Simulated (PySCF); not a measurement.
## Stretching AtCl

Set-up: basis At def2-TZVPP with ECP60, Cl def2-TZVPP; scalar-relativistic core potentials; PySCF 2.14. Energies in eV from At + Cl in their ground configurations at the same level. State: ¹Σ⁺ (singlet), closed shell.

All columns are M06. A positive dipole means At(−)Cl(+).

```tsv
R (Å)	E (eV)	μ (D)	Mulliken charge on At (basis-dependent)	HOMO (eV)	LUMO (eV)	Mayer bond order	⟨S²⟩
2.079	-1.162	-0.88	0.26	-6.60	-1.39	1.09	0.00
2.175	-1.960	-1.25	0.26	-6.79	-1.99	1.06	0.00
2.272	-2.394	-1.60	0.26	-6.97	-2.57	1.04	0.00
2.345	-2.549	-1.84	0.26	-7.09	-2.97	1.02	0.00
2.417	-2.598	-2.07	0.27	-7.20	-3.35	1.01	0.00
2.490	-2.570	-2.29	0.27	-7.31	-3.71	1.00	0.00
2.586	-2.448	-2.55	0.27	-7.44	-4.14	0.98	0.00
2.707	-2.210	-2.85	0.27	-7.58	-4.62	0.97	0.00
2.852	-1.862	-3.16	0.27	-7.73	-5.12	0.96	0.00
3.045	-1.378	-3.48	0.27	-7.88	-5.65	0.95	0.00
```

A fit through these points gives, at Re = 2.424 Å, μ = -2.09 D and dμ/dR = -3.06 D/Å; the reduced mass is 29.98 u.

How strong is the fundamental in the double-harmonic approximation, I = 42.26·(dμ/dR)²/μred km/mol?

I = 42.26·(-3.06)²/29.98 = 13.2 km/mol at M06.

Spin–orbit coupling is left out, which matters for elements this heavy, above all for dissociation energies.
